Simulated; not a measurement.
## A barrier at the coupled-cluster level

Start structure (C$_{2}$H$_{7}$BFN, closed shell), relaxed at PBE0-D4/def2-TZVP:

```tsv
atom	x (Å)	y (Å)	z (Å)
B1	-1.1755	-0.6336	-0.8073
H2	-2.0892	-1.1783	-0.2584
N3	-0.1301	-0.0704	-0.0840
C4	-0.0850	-0.1086	1.3563
C5	0.9924	0.5963	-0.7005
H6	0.8862	0.5822	-1.7838
F7	-1.1725	-0.5725	-2.1470
H8	-0.0642	0.9039	1.7763
H9	-0.9634	-0.6252	1.7421
H10	0.8105	-0.6341	1.7082
H11	1.0570	1.6386	-0.3681
H12	1.9335	0.1017	-0.4341
```

The step: C₂H₇BFN ([CH3][N]([CH3])[BH][F]) → C₂H₅BFN ([CH3][N]1[CH2][B]1[F]) + H₂; bonds formed: B1–C5, H2–H6; bonds broken: B1–H2, C5–H6. Computed with an electronic-structure code (basis: def2-TZVPP and def2-QZVPP); correlated methods freeze the cores. Extrapolation: Hartree–Fock as exp(−7.88 √X), correlation as X^−2.97. Energies below are by CCSD(T) at an estimated basis limit (MP2 extrapolated from triple and quadruple zeta, plus CCSD(T) − MP2 in triple zeta).

Q: What are the electronic barrier and the energy of the step, from the start structure to the end structure? (To be estimated.)

A: Computed: Barrier 344.3 kJ/mol; step energy 250.2 kJ/mol (uphill); reverse barrier, their difference, 94.1 kJ/mol. Barrier and step energy count from the start structure, the reverse barrier from the end structure.

The saddle point: One imaginary mode of 642i cm⁻¹.
```csv
pair,start (Å),saddle (Å),end (Å)
B1–C5,2.49,1.62,1.54
H2–H6,3.78,0.95,0.75
B1–H2,1.20,1.33,3.11
C5–H6,1.09,1.90,3.77
```

Zero-point energy (harmonic, PBE0-D4): ZPE is 260.7 kJ/mol at the start and 245.0 kJ/mol at the saddle, so the barrier goes from 344.3 to 328.6 kJ/mol.

First-order rate constant out of the start structure at 498 K by transition-state theory, with harmonic vibrational free energies alone and no tunnelling: ΔA‡ = 331.9 kJ/mol, so k = (kB T/h) exp(−ΔA‡/kB T) ≈ 10^-22 s⁻¹ (an order of magnitude at best: rotation, the number of equivalent paths and anharmonicity are left out).

No T1 diagnostic of these runs exceeds 0.013.

Labels in which every atom is bracketed show which atoms are joined, not bond orders.

For scale, one of the runs: CCSD(T)/def2-TZVPP, 253 basis functions, launched by `dft run in.yaml --threads 4 --pin off --events-out ev --progress --plain --max-ram 9574MiB`. Hardware: 4 CPU threads of an Arm Neoverse V1, shared host. Wall time 2.9 min; peak host memory 6 GiB.
